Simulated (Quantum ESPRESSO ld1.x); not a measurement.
Species: Es IV. Configuration: [Hg] 5f10 6p5 7s1 (not the ground configuration). All-electron calculation, scalar-relativistic Kohn-Sham, revPBE, spin-unpolarised, spherical densities, point nucleus. Program: ld1.x of Quantum ESPRESSO 7.5.

Normalised radial functions P(r) = r R(r), r in bohr:

```
   r/bohr * 6s, o 5f, + 6d (the largest magnitude, 1.05, reaches the edge; | marks zero, & curves that meet)
 0.002491                             &  *
  0.00343                             &   *
 0.004686                             &   *
 0.006454                             &  *
 0.008887                             & *
  0.01224                             &*
  0.01685                           * &
  0.02303                         *   o+
  0.03171                       *     o +
  0.04367                         *   |o +
  0.06014                             |*o +
  0.08216                             |   &  *
   0.1131                             |  +   *o
   0.1558                          *+ |           o
   0.2146                  *     +    |             o
   0.2955                         +*  |        o
   0.4037                          o  | +         *
   0.5559           o                 |        +  *
   0.7656   o               *         |     +
    1.054  * o                  +     |
     1.44     *      o+               |
    1.984          +       * o        |
    2.732              +           &  |
    3.762                      +     o*
     5.18                           + &
    7.077                             &
    9.746                             &
```

6s: eigenvalue -91.581 eV, 5 radial nodes at r = 0.0133, 0.0560, 0.144, 0.316, 0.674 bohr, <r> = 1.25 bohr, 90 % of the charge inside 1.78 bohr. 5f: eigenvalue -38.398 eV, 1 radial node at r = 0.377 bohr, <r> = 1.07 bohr, 90 % of the charge inside 1.69 bohr. 6d (empty): eigenvalue -25.949 eV, 3 radial nodes at r = 0.140, 0.367, 0.915 bohr, <r> = 2.24 bohr, 90 % of the charge inside 3.31 bohr.

The run behind this took 0.86 s of wall time on one thread (processor not recorded).
